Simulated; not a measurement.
`N[Si](N)(F)Cl` + `FCC(F)F` → `N[Si](N)(F)CF` + `FC(F)Cl`  (formal exchange of groups at the Si–Cl bond)

Calculated with an electronic-structure code (gas phase, PBE0-D4/def2-TZVP geometries, no zero-point term in ΔE). CCSD(T)/CBS is the MP2 limit (def2-TZVPP, def2-QZVPP) plus CCSD(T) − MP2 in def2-TZVPP, frozen cores. Functionals use def2-TZVPP. B3LYP here is the variant with VWN-RPA as its local correlation; programs differ in this. HSE06 is defined as in plane-wave codes. One conformer a species, not always the lowest.

`N[Si](N)(F)Cl`:

Z-matrix (Å, degrees):
```
Si
N 1 1.684
F 1 1.593 2 116.4
N 1 1.688 2 109.6 3 118.2
Cl 1 2.053 2 105.5 3 -114.9
H 2 1.006 1 121.2 3 -68.8
H 2 1.005 1 121.8 3 87.4
H 4 1.006 1 120.4 2 53.2
H 4 1.007 1 120.4 2 -158.4
```

`FCC(F)F`:

Cartesian coordinates in Å:
```
F -0.880 0.613 1.416
C 0.066 0.644 0.423
C -0.085 -0.580 -0.446
F 0.256 -1.692 0.242
F 0.764 -0.463 -1.497
H 1.063 0.651 0.872
H -0.080 1.541 -0.184
H -1.104 -0.713 -0.825
```

`N[Si](N)(F)CF`:

```xyz
12

N    -0.471    0.244    1.729
Si    0.073    0.430    0.134
N     1.662   -0.131   -0.013
F    -0.151    1.991   -0.163
C    -0.912   -0.497   -1.178
F    -0.188   -0.566   -2.374
H    -1.113    0.884    2.160
H    -0.311   -0.586    2.271
H     2.397    0.177    0.601
H     2.008   -0.411   -0.916
H    -1.870   -0.011   -1.391
H    -1.123   -1.523   -0.858
```

`FC(F)Cl`:

Cartesian coordinates in Å:
```
F -0.939 -0.436 -0.866
C -0.013 -0.106 0.036
F 1.172 -0.530 -0.407
Cl 0.021 1.645 0.242
H -0.241 -0.572 0.995
```

| level | ΔE (kJ/mol) | difference from CCSD(T)/CBS |
| --- | --- | --- |
| PBE-D4 | 145.6 | -16.9 |
| BLYP-D4 | 144.8 | -17.7 |
| PBE0-D4 | 156.9 | -5.6 |
| B3LYP-D4 | 154.7 | -7.8 |
| ωB97M-V | 158.9 | -3.6 |
| PBE | 145.9 | -16.6 |
| revPBE | 144.6 | -17.9 |
| HSE06 | 157.2 | -5.3 |
| BHLYP | 167.2 | 4.7 |
| CAM-B3LYP | 159.3 | -3.2 |
| HF/def2-TZVPP | 179.8 | 17.3 |
| MP2/def2-TZVPP | 165.7 | 3.2 |
| CCSD(T)/def2-TZVPP | 161.5 | -1.0 |
| HF/def2-QZVPP | 179.7 | 17.2 |
| SCS-MP2/def2-QZVPP | 165.2 | 2.7 |
| MP2/CBS(def2) | 166.7 | 4.2 |
| CCSD(T)/CBS | 162.5 | 0 |

Largest T1 diagnostic among the species: 0.011.

From BLYP to BHLYP (50 % exact exchange), in def2-TZVPP and without D4, ΔE moves by +22.0 kJ/mol. In def2-TZVPP, CCSD(T) changes the Hartree–Fock value by −18.2 kJ/mol (the triples alone add −3.4 kJ/mol) and MP2 changes it by −14.1 kJ/mol. At CCSD(T), def2-SVP lies +4.7 kJ/mol from the extrapolated value and def2-TZVPP −1.0 kJ/mol.

CCSD(T)/CBS has its own doubt, a few kJ/mol and more with outer-core shells, so smaller differences from it don't rank the levels.

Wall-clock times of runs on species here (5 to 12 atoms): BLYP-D4/def2-TZVPP single point (4 runs), 1.1 to 4 s each; PBE0-D4/def2-TZVPP single point (4 runs), 1.6 to 14 s each; B3LYP-D4/def2-TZVPP single point (4 runs), 2.2 to 18 s each; wB97M-V/def2-TZVPP single point (4 runs), 4.8 to 35 s each; PBE0-D4/def2-TZVP relaxation (4 runs), 11 s to 2.9 min each; PBE0-D4/def2-TZVP vibrational analysis (4 runs), 28 s to 5.9 min each. They ran on 2 to 4 threads of various Arm Neoverse and Intel Xeon processors (where recorded). Some hosts were shared, so the times are rough. The program was a development build.
